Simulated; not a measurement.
Task: Excited configurations of Pa: one electron is placed in a higher orbital outside [Rn] 5f2 7s2. The ground configuration is [Rn] 5f2 6d1 7s2. Method: Dirac Kohn-Sham, PBE, spin-unpolarised, spherical densities, finite nucleus; open shells fill j = l - 1/2 first; Fermi nuclear charge, rms radius 5.6995 fm; computed with a radial shooting solver on a logarithmic mesh with Libxc functionals. Excitation = E - E(ground); binding = E(ion) - E, where the ion is the core of charge +1; n* = 1/sqrt(2 binding) in atomic units, and the quantum defect is n - n*.

outer orbital  excitation (eV)  binding (eV)     n*  quantum defect  eigenvalue (eV)  <r> (bohr)
6f5/2                    4.696         0.940  3.805           2.195           -0.422       16.46
7p1/2                    1.327         4.308  1.777           5.223           -2.284       5.103
7d3/2                    4.109         1.526  2.986           4.014           -0.723       11.22

Estimate the row for 7f5/2.

Result: excitation (eV) 4.967; binding (eV) 0.668; n* 4.512; quantum defect 2.488; eigenvalue (eV) -0.366; <r> (bohr) 27.55. The Delta-SCF ionisation energy is 5.635 eV (NIST Atomic Spectra Database: 5.9 eV, semi-empirical). Self-interaction in the functional shifts the binding energies and quantum defects, so they are the method's values and not measured ones. Spin polarisation and multiplet splitting are left out, so open shells lie too high by an amount that depends on their filling.

Beside tabulated values, note that spin-unpolarised runs miss the spin-polarisation part of the exchange energy of open shells.

Time and hardware: 6 timed runs behind this took 0.22 to 0.28 s of wall time each (median 0.23 s), on one thread (processor not recorded).
